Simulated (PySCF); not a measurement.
Isomers of C5H4. Isolated molecules, 0 K electronic values unless said otherwise. Strings in code marks are SMILES.

These are PBE0-D3(BJ)/def2-TZVP run with PySCF values and carry that method's errors. 

| species | dipole moment (D) | HOMO (eV) |
|---|---|---|
| `C#CC1C=C1` | 1.23 | -7.21 |
| `C#CC=C=C` | … | -7.04 |
| `C=C=C=C=C` | 0.00 | -6.99 |
| `C#CCC#C` | 0.56 | -7.78 |
| `C1C(C#C)=C1` | … | -6.98 |
| `C(C#C)#CC` | … | -7.16 |

Some entries are withheld; supply them.


- `C#CC=C=C`, dipole moment (D): 0.77
- `C1C(C#C)=C1`, dipole moment (D): 0.35
- `C(C#C)#CC`, dipole moment (D): 1.35
